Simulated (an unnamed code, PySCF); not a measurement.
C2H6Se, triplet, at the geometry of the source list (a higher spin typed on purpose: for a closed-shell molecule this is an excited state). Base run: CASSCF(2,3)/STO-3G run with PySCF.

Here is a job for PySCF.
```python
from pyscf import gto, scf, mcscf
import numpy

mol = gto.M(
    atom='''
C     1.45450000   -0.06250000    0.01160000
Se    0.03300000    0.35300000   -1.25680000
C    -1.45580000    0.06700000   -0.02670000
H     1.39700000   -1.11560000    0.28790000
H     2.40710000    0.13950000   -0.47260000
H     1.33780000    0.56920000    0.89230000
H    -1.35510000   -0.91720000    0.42240000
H    -2.37750000    0.12630000   -0.59740000
H    -1.44090000    0.84020000    0.73940000
''',
    basis='sto-3g',
    spin=2,
    verbose=4,
)

mf = scf.ROHF(mol)
mf.kernel()
mc = mcscf.CASSCF(mf, 3, 2)
mc.fix_spin_(ss=2.0)
mc.kernel()
occ = numpy.linalg.eigvalsh(mc.fcisolver.make_rdm1(mc.ci, mc.ncas, mc.nelecas))[::-1]
ss = mc.fcisolver.spin_square(mc.ci, mc.ncas, mc.nelecas)[0]
print('natural occupations', occ.round(4), ' <S^2>', round(ss, 4))
```

Programs used: unnamed code, PySCF; a row that names a program was run with it.

Variants of this job, named by their change:

```json
[
 {"change": "base", "ΔE vs base (kcal/mol)": "0.000", "natural occupations": "1.00 1.00 0.00", "<S^2> of the state": "2.00"},
 {"change": "code = unnamed; correction = SC-NEVPT2, all electrons", "ΔE vs base (kcal/mol)": "[?]", "natural occupations": "-", "<S^2> of the state": "-"},
 {"change": "fix_spin_ = off", "ΔE vs base (kcal/mol)": "0.000", "natural occupations": "1.00 1.00 0.00", "<S^2> of the state": "2.00"},
 {"change": "conv_tol = 1e-5", "ΔE vs base (kcal/mol)": "0.000", "natural occupations": "1.00 1.00 0.00", "<S^2> of the state": "2.00"},
 {"change": "active space = 4 electrons, 6 orbitals", "ΔE vs base (kcal/mol)": "-12.73", "natural occupations": "1.97 1.00 1.00 0.04 0.00 0.00", "<S^2> of the state": "2.00"},
 {"change": "code = unnamed", "ΔE vs base (kcal/mol)": "[?]", "natural occupations": "-", "<S^2> of the state": "-"},
 {"change": "correction = SC-NEVPT2", "ΔE vs base (kcal/mol)": "-82.8", "natural occupations": "1.00 1.00 0.00", "<S^2> of the state": "2.00"},
 {"change": "active space = 4 electrons, 5 orbitals", "ΔE vs base (kcal/mol)": "-12.54", "natural occupations": "1.97 1.00 1.00 0.04 0.00", "<S^2> of the state": "2.00"},
 {"change": "orbitals = fixed (CASCI); correction = SC-NEVPT2", "ΔE vs base (kcal/mol)": "-82.8", "natural occupations": "1.00 1.00 0.00", "<S^2> of the state": "2.00"},
 {"change": "orbitals = fixed (CASCI)", "ΔE vs base (kcal/mol)": "0.000", "natural occupations": "1.00 1.00 0.00", "<S^2> of the state": "2.00"},
 {"change": "active space = 8 electrons, 6 orbitals", "ΔE vs base (kcal/mol)": "[?]", "natural occupations": "[?]", "<S^2> of the state": "2.00"}
]
```

**Question.** Some entries are withheld; supply them.

**Answer.** 
- code = unnamed; correction = SC-NEVPT2, all electrons, ΔE vs base (kcal/mol): -77.4
- code = unnamed, ΔE vs base (kcal/mol): -1.37
- active space = 8 electrons, 6 orbitals, ΔE vs base (kcal/mol): -23.07
- active space = 8 electrons, 6 orbitals, natural occupations: 2.00 1.97 1.97 1.00 0.99 0.07

Active orbitals are taken around the Fermi level unless the row says otherwise; CASSCF can end in different local minima, and two programs can end on different orbitals. State-averaged rows give the lowest state.

Open shells are given as the SCF converged; they aren't shown to be the lowest states, and a large step between rows can be another state.

The unnamed code warned in this series: the state or the total is in doubt.
